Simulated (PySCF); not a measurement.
H$_{4}$F$_{4}$Ga$_{2}$N$_{2}$, singlet, geometry from GFN2-xTB (such geometries of metal compounds can be far from the true shape) (in this run its highest filled SCF level lies above zero, so its values depend strongly on the basis, on diffuse functions most of all). Base run: R2SCAN/STO-3G run with PySCF.

Here is a job for PySCF.
```python
from pyscf import gto, scf, dft

mol = gto.Mole()
mol.atom = '''
    Ga    1.378272   -0.044728   -0.009360
    Ga   -1.378272    0.044728    0.009360
    N     0.046470    1.436085   -0.019792
    H     0.060170    2.031895   -0.849678
    H     0.072050    2.054156    0.793364
    F     2.253309   -0.052446    1.485187
    F     2.231611   -0.093101   -1.515644
    N    -0.046470   -1.436085    0.019792
    H    -0.072050   -2.054156   -0.793364
    H    -0.060170   -2.031895    0.849678
    F    -2.231611    0.093101    1.515644
    F    -2.253309    0.052446   -1.485187
'''
mol.basis = 'sto-3g'
mol.charge = 0
mol.spin = 0
mol.verbose = 4
mol.build()

mf = dft.RKS(mol)
mf.xc = 'r2scan'
mf.kernel()
```

The base run was repeated with changes; each row names its change, and settings that it needs were set with it.

```tsv
change	E (Eh)	HOMO (eV)	HOMO-LUMO gap (eV)	dipole (D)	core-seconds (rough)	outcome
base	-4308.64654	1.67	1.23	0.00	30	converged
functional = tpss	-	-	-	-	-	not converged
functional = pbe0	-4307.76813	-0.13	4.00	0.00	20	converged
functional = camb3lyp	-4308.49743	-1.64	6.81	0.00	60	converged
functional = revpbe	-	-	-	-	-	not converged
functional = b3lyp5	-4308.10728	0.28	3.43	0.00	20	converged
functional = b3lyp	-4308.55963	0.18	3.43	0.00	20	converged
functional = lc_wpbe	-4307.75712	-3.10	9.46	0.00	60	converged
functional = pbe; dispersion = d3bj	-	-	-	-	-	not converged
functional = b97-1	-4308.31981	0.25	3.53	0.00	20	converged
functional = m06	-4308.25452	-0.29	4.31	0.00	30	converged
functional = pbe0; dispersion = d3bj	___	-0.13	4.00	0.00	20	converged
functional = wb97x_v	-	-	-	-	-	cut at the time limit
```

Problem. What belongs in the gaps?

Solution. 
- functional = pbe0; dispersion = d3bj, E (Eh): -4307.77746

Total energies compare only within one method and basis.
